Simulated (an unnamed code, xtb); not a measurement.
One start relaxed at several levels (xtb for GFN2-xTB, else the unnamed code in def2-TZVP; correlated levels with the program's default frozen cores; the unnamed code runs restricted): [CCl2(CH3)]+, start shape: trigonal planar.

```xyz
7

C     -0.6564     0.3999    -0.0857
Cl    -0.7509     1.7163    -1.2940
Cl    -2.0808     0.0087     0.9244
C      0.6405    -0.3902     0.0836
H      0.6318    -1.2513    -0.5845
H      1.4898     0.2485    -0.1588
H      0.7261    -0.7320     1.1150
```
Charge +1, spin multiplicity 1.

MP2 started from a stationary point reached with PBE-D3(BJ)/def2-TZVP. Bonds are judged by distance (1.2 times the sum of covalent radii, 1.32 for bridging hydrogen, 1.5 where pieces are held stiffly; atoms across a flat four-ring of two O, N, S or halogen bridges, and doubly bridged s-block atoms, are not joined).

| level | first stationary point | lowering from it (kcal/mol) | final structure | point group | C–C bonds (Å) | C–Cl bonds (Å) | C–H bonds (Å) | lowest mode (cm⁻¹) | rough cost (core-s, shared machine) |
|---|---|---|---|---|---|---|---|---|---|
| GFN2-xTB | minimum | 0.0 | same bonds, trigonal planar | Cs | 1.454 | 1.657 | 1.091 to 1.100 | 32 | - |
| PBE-D3(BJ) | minimum | 0.0 | same bonds, trigonal planar | Cs | 1.463 | 1.658 | 1.098 to 1.113 | 66 | 60 |
| MP2 | minimum | 0.0 | same bonds, trigonal planar | Cs | ___ | ___ | ___ | 76 | 200 (from a pre-relaxed start) |

Task: Estimate the withheld MP2 entries.

Result: 
- MP2, C–C bonds (Å): 1.467
- MP2, C–Cl bonds (Å): 1.639
- MP2, C–H bonds (Å): 1.089 to 1.103
